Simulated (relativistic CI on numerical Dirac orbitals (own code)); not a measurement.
**One change at a time: Lv105+**

Base calculation: Dirac-Coulomb-Breit CI, orbitals from a KLI potential per configuration, a model potential for QED, unscaled Slater integrals.

CI space (outside the closed core [Ne]): 3s, 3p, 3d, 4s, 4p, 4d, 4f, 5s, 5p, 5d, 5f, 5g, 6s, 6p, 6d. Levels of other configurations are missing.

Variants: (1) Breit term removed. Shifts of the energy above 3s 2S_1/2, in eV, for the lowest level and the first level of each name with at least 55 % of one term (blank where a level changes its place among those of its configuration and J or its character, or is not in the variant):

```
     Level     Base   Δ(1)
 3s 2S_1/2      0.0    0.0
3p 2P°_1/2    300.4  -25.0
3p 2P°_3/2   4085.5  +11.1
 3d 2D_3/2   4410.3  +15.6
 3d 2D_5/2   5068.6  +26.8
 4s 2S_1/2  10583.6  +23.5
4p 2P°_1/2  10702.9  +14.2
4p 2P°_3/2  12238.8  +26.6
 4d 2D_3/2  12361.3  +28.8
 4d 2D_5/2  12646.1  +33.5
4f 2F°_5/2  12699.3  +36.6
4f 2F°_7/2  12824.6  +37.0
 5s 2S_1/2  15162.5  +30.8
5p 2P°_1/2  15220.6  +26.3
5p 2P°_3/2  15984.1  +31.9
 5d 2D_3/2  16043.7  +33.2
 5d 2D_5/2  16190.4  +35.5
5f 2F°_5/2  16217.2  +36.8
5f 2F°_7/2  16281.9  +37.1
 5g 2G_7/2  16285.2  +37.3
 5g 2G_9/2  16322.9  +37.3
 6s 2S_1/2  17536.4  +33.7
```

At this charge energies of transitions that change n are usually good to better than 1 %, and those within a shell (Δn = 0) to a few per cent.

Ionisation energy from the two ground configurations alone: base 22474.6 eV; Breit term removed 22512.2 eV.

Run times: of two timed runs behind this, the shorter took 0.32 s of wall time and the longer 0.88 s, on one thread (processor not recorded).
